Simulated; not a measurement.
Trend from K4+ to Fr4+: ionisation energy by Delta-SCF between NIST ground configurations, and size. Calculated with a radial shooting solver on a logarithmic mesh with Libxc functionals: non-relativistic Kohn-Sham, PBE, spin-polarised, spherical densities, point nucleus; open shells are filled with parallel spins first (spin-orbit coupling, left out, can overturn this in heavy ions).

| species | configuration | configuration of the ion | IE (eV) | NIST (eV) | kind | r at 0.001 e/bohr^3 (bohr) |
|---|---|---|---|---|---|---|
| K4+ | [Ne] 3s2 3p3 | [Ne] 3s2 3p2 | 81.943 | 82.7 | semi-emp. | 2.71 |
| Rb4+ | [Ar] 3d10 4s2 4p3 | [Ar] 3d10 4s2 4p2 | 68.932 | 68.4 | theory | 3.03 |
| Cs4+ | [Kr] 4d10 5s2 5p3 | [Kr] 4d10 5s2 5p2 | 57.515 | 56 | theory | 3.44 |
| Fr4+ | [Hg] 6p3 | [Hg] 6p2 | 52.757 | 50 | theory | 3.65 |

Reference values: NIST Atomic Spectra Database (exp. = measured, semi-emp. = semi-empirical, theory = theoretical value adopted there). Relativity is left out here, which matters for elements this heavy. Open shells are spherical and high-spin; term and fine-structure splittings are not resolved.

Run times: 8 timed runs behind this took 0.07 to 0.2 s of wall time each (median 0.13 s), on one thread (processor not recorded).
